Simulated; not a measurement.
Saddle point of CH7AlO3, singlet (CH₅AlO₃ ([CH3][O][Al]([OH])[OH]) + H₂ → AlH₃O₂ ([OH][AlH][OH]) + CH₄O ([CH3][OH]) (still joined by a long Al–O bond); bonds formed: Al1–H7, O2–H6; bonds broken: H6–H7; bonds weakened to dative contacts: Al1–O2), PBE0-D4/def2-TZVP structure:

| atom | x (Å) | y (Å) | z (Å) |
| --- | --- | --- | --- |
| Al1 | -0.3584 | 0.8407 | 0.4582 |
| O2 | 0.3965 | -0.8152 | 0.4637 |
| C3 | 0.6439 | -1.6586 | -0.6502 |
| O4 | -1.4164 | 1.2167 | 1.7248 |
| O5 | -0.5671 | 1.3038 | -1.1643 |
| H6 | 1.2107 | 0.0537 | 0.7877 |
| H7 | 1.2962 | 1.0798 | 1.0259 |
| H8 | 0.8802 | -1.0776 | -1.5459 |
| H9 | 1.4716 | -2.3301 | -0.4148 |
| H10 | -0.2478 | -2.2574 | -0.8465 |
| H11 | -2.3057 | 1.5448 | 1.6179 |
| H12 | -1.0036 | 2.0998 | -1.4565 |

Energies are electronic, without zero-point energy. Barriers and step energies count from the start structure reached by relaxing down the imaginary mode; all methods use the PBE0-D4 structures, on which another method's saddle can fall below an end. Basis: def2-TZVPP, with def2-QZVPP for the basis limit; cores frozen in the correlated methods. B3LYP uses VWN-RPA correlation. Extrapolation: Hartree–Fock as exp(−7.88 √X), correlation as X^−2.97.

```json
{"method": "SPW92", "barrier (kcal/mol)": "10.87", "step energy (kcal/mol)": "-0.89"}
{"method": "PBE-D4", "barrier (kcal/mol)": "17.38", "step energy (kcal/mol)": "3.10"}
{"method": "BLYP-D4", "barrier (kcal/mol)": "?", "step energy (kcal/mol)": "5.04"}
{"method": "r2SCAN-D4", "barrier (kcal/mol)": "?", "step energy (kcal/mol)": "3.38"}
{"method": "B97M-V", "barrier (kcal/mol)": "19.53", "step energy (kcal/mol)": "0.07"}
{"method": "PBE0-D4", "barrier (kcal/mol)": "19.48", "step energy (kcal/mol)": "1.75"}
{"method": "B3LYP-D4", "barrier (kcal/mol)": "22.16", "step energy (kcal/mol)": "3.63"}
{"method": "r2SCAN0-D4", "barrier (kcal/mol)": "20.73", "step energy (kcal/mol)": "2.26"}
{"method": "BHLYP-D4", "barrier (kcal/mol)": "24.68", "step energy (kcal/mol)": "1.98"}
{"method": "CAM-B3LYP-D4", "barrier (kcal/mol)": "21.88", "step energy (kcal/mol)": "2.20"}
{"method": "wB97X-V", "barrier (kcal/mol)": "?", "step energy (kcal/mol)": "1.85"}
{"method": "wB97M-V", "barrier (kcal/mol)": "22.52", "step energy (kcal/mol)": "2.11"}
{"method": "B2PLYP", "barrier (kcal/mol)": "22.81", "step energy (kcal/mol)": "3.70"}
{"method": "PBE-QIDH", "barrier (kcal/mol)": "21.54", "step energy (kcal/mol)": "1.85"}
{"method": "RPA on PBE", "barrier (kcal/mol)": "22.63", "step energy (kcal/mol)": "2.13"}
{"method": "HF", "barrier (kcal/mol)": "31.88", "step energy (kcal/mol)": "1.64"}
{"method": "MP2", "barrier (kcal/mol)": "22.87", "step energy (kcal/mol)": "3.97"}
{"method": "CCSD", "barrier (kcal/mol)": "24.43", "step energy (kcal/mol)": "2.10"}
{"method": "CCSD(T)", "barrier (kcal/mol)": "23.03", "step energy (kcal/mol)": "2.32"}
```

(1) Fill in the withheld barriers. (An estimate is asked for; the value comes from the calculation.)

No T1 diagnostic of these runs exceeds 0.013.

Answers

(1) The calculation gives: wB97X-V 22.25; r2SCAN-D4 19.01; BLYP-D4 20.96 kcal/mol. Each is the energy of the saddle less that of the start structure, by the same method.

For comparison, the barrier by CCSD(T) at an estimated basis limit (MP2 extrapolated from triple and quadruple zeta, plus CCSD(T) − MP2 in triple zeta) is 23.18 kcal/mol.

Labels in which every atom is bracketed show which atoms are joined, not bond orders.

For scale, one of the runs: CCSD(T)/def2-TZVPP, 264 basis functions, launched by `dft run in.yaml --threads 8 --pin off --events-out ev --progress --plain --max-ram 19148MiB`. Hardware: 8 CPU threads of an Arm Neoverse V2, shared host. Wall time 100 s; peak host memory 6.7 GiB.
